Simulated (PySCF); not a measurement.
Electric field gradients and quadrupole coupling constants

C5H9N3Si.
Geometry (GFN2-xTB, Å), atoms numbered from 1 in this order:
```xyz
18
C5H9N3Si angstrom
C     -2.198    1.202    0.425
N     -2.203   -0.233    0.240
Si    -1.229   -1.051   -0.925
C      0.544   -0.513   -0.529
C      1.030   -0.377    0.778
C      2.345    0.002    0.944
C      3.085    0.213   -0.219
N      2.570    0.071   -1.424
N      1.327   -0.281   -1.573
H     -2.891    1.714   -0.250
H     -2.475    1.447    1.454
H     -1.197    1.582    0.235
H     -3.117   -0.618    0.425
H     -1.459   -0.762   -2.342
H     -1.430   -2.464   -0.598
H      0.377   -0.564    1.617
H      2.790    0.131    1.921
H      4.124    0.509   -0.189
```

Field gradients from the PBE0/pcSseg-1 density (PySCF, non-relativistic), principal values in atomic units, ordered |Vxx| ≤ |Vyy| ≤ |Vzz|:

| atom | Vxx | Vyy | Vzz |
| --- | --- | --- | --- |
| N2 | 0.3207 | 0.7052 | -1.0259 |
| N8 | 0.5302 | 0.7874 | -1.3176 |
| N9 | 0.5370 | 0.8146 | -1.3516 |

Find the asymmetry η = (Vxx − Vyy)/Vzz and the couplings χ = eQV/h (234.96 MHz × Q in barn × V in au), with Q(14N) = 0.02044 b.

```
atom             environment  nucleus     η  χzz (MHz)  χxx (MHz)  χyy (MHz)
  N2  silicon-bound nitrogen      14N  0.37     -4.927      1.540      3.387
  N8  pyridine-type nitrogen      14N  0.20      -6.33       2.55       3.78
  N9  pyridine-type nitrogen      14N  0.21      -6.49       2.58       3.91
```

The tensor is traceless: Vxx + Vyy + Vzz = 0.

What is Vzz at N9 in SI units (1 au = 9.71736 × 10²¹ V/m²)?

-1.3516 au = -13.133 × 10²¹ V/m².

And the gradient at the other heavy atoms, for which no coupling is worked out here?

```tsv
atom	environment	Vzz (au)	η
C1	N-methyl carbon	0.242	0.05
Si3	SiH2 silicon	0.280	0.97
C4	substituted aromatic carbon	0.379	0.52
C5	aromatic CH carbon	0.414	0.09
C6	aromatic CH carbon	0.383	0.19
C7	aromatic CH next to a ring nitrogen	0.357	0.25
```

What couplings would deuterons (Q(2H) = 0.00286 b) have in place of the hydrogens, at this geometry?

| atom | bonded to | bond length (Å) | Vzz (au) | η | χzz (kHz) |
| --- | --- | --- | --- | --- | --- |
| H10 | C1 | 1.095 | 0.2972 | 0.05 | 200 |
| H11 | C1 | 1.093 | 0.3023 | 0.05 | 203 |
| H12 | C1 | 1.088 | 0.3063 | 0.07 | 206 |
| H13 | N2 | 1.009 | 0.4191 | 0.18 | 282 |
| H14 | Si3 | 1.465 | 0.1583 | 0.02 | 106 |
| H15 | Si3 | 1.464 | 0.1607 | 0.03 | 108 |
| H16 | C5 | 1.080 | 0.3220 | 0.04 | 216 |
| H17 | C6 | 1.081 | 0.3235 | 0.05 | 217 |
| H18 | C7 | 1.082 | 0.3190 | 0.05 | 214 |

The structure is a single GFN2-xTB conformer in the gas phase; no vibrational or solvent corrections. GFN2-xTB bond lengths can be off by several hundredths of an ångström, more for odd bonds, and the gradients follow them. The basis is small and wasn't made for field gradients, so the couplings can be 20 % off.

Time and hardware: the PBE0/pcSseg-1 NMR shielding run behind this (18 atoms in its input) took 71 s of wall time on one thread of Arm Neoverse N1, with a peak memory of 0.92 GiB. The host was shared with other jobs, which can slow a run.
